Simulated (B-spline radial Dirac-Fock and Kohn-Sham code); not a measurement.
Photoelectron lines of Sb²⁺ at 5230 eV

System: the Sb²⁺ ion in the configuration [Kr] 4d10 5s2 5p1.

Calculated with a radial B-spline solver, using the independent-particle Dirac-Slater model, thresholds from Dirac-Fock. The asymmetry parameter β is from the dipole term alone. Kinetic energies are from the vacuum level. Open shells are spread statistically over j, without multiplet splitting.

The last column is dσ/dΩ = σ/(4π) · [1 + β P₂(cos θ)] at θ = 0° from the polarisation vector of linearly polarised light.

| subshell | electrons | binding (eV) | kinetic (eV) | σ (kb) | β | dσ/dΩ (kb/sr) |
| --- | --- | --- | --- | --- | --- | --- |
| 2s | 2 | 4734.1 | 495.9 | 23.4 | 1.99 | 5.56 |
| 2p1/2 | 2 | 4410.7 | 819.3 | 37.5 | 1.35 | 7.01 |
| 2p3/2 | 4 | 4162.3 | 1067.7 | ? | ? | ? |
| 3s | 2 | 976.5 | 4253.5 | 5.29 | 1.99 | 1.26 |
| 3p1/2 | 2 | 844.2 | 4385.8 | 5.19 | 1.51 | 1.03 |
| 3p3/2 | 4 | 797.3 | 4432.7 | 9.36 | 1.56 | 1.91 |
| 3d3/2 | 4 | 566.0 | 4664.0 | 2.85 | 1.02 | 0.457 |
| 3d5/2 | 6 | 556.7 | 4673.3 | 3.98 | 0.97 | 0.624 |
| 4s | 2 | 190.4 | 5039.6 | 1.12 | 1.99 | 0.267 |
| 4p1/2 | 2 | 143.9 | 5086.1 | 0.948 | 1.50 | 0.189 |
| 4p3/2 | 4 | 135.3 | 5094.7 | 1.69 | 1.56 | 0.345 |
| 4d3/2 | 4 | 60.32 | 5169.7 | 0.401 | 0.99 | 0.0637 |
| 4d5/2 | 6 | 59.09 | 5170.9 | 0.558 | 0.94 | 0.0862 |
| 5s | 2 | 32.47 | 5197.5 | 0.157 | 1.99 | 0.0373 |
| 5p1/2 | 0.33 | 24.58 | 5205.4 | 0.0167 | 1.50 | 0.00332 |
| 5p3/2 | 0.67 | 23.76 | 5206.2 | 0.0294 | 1.55 | 0.00597 |

Question: What are σ and β for 2p3/2?

Answer: σ = 67.3 kb, the largest of all subshells and 42 % of the total, and β = 1.43, which gives dσ/dΩ = 13.0 kb/sr.

Run: 5.9 s of CPU time on 1 thread of Intel(R) Xeon(R) 6975P-C (shared host), peak memory 0.41 GiB.
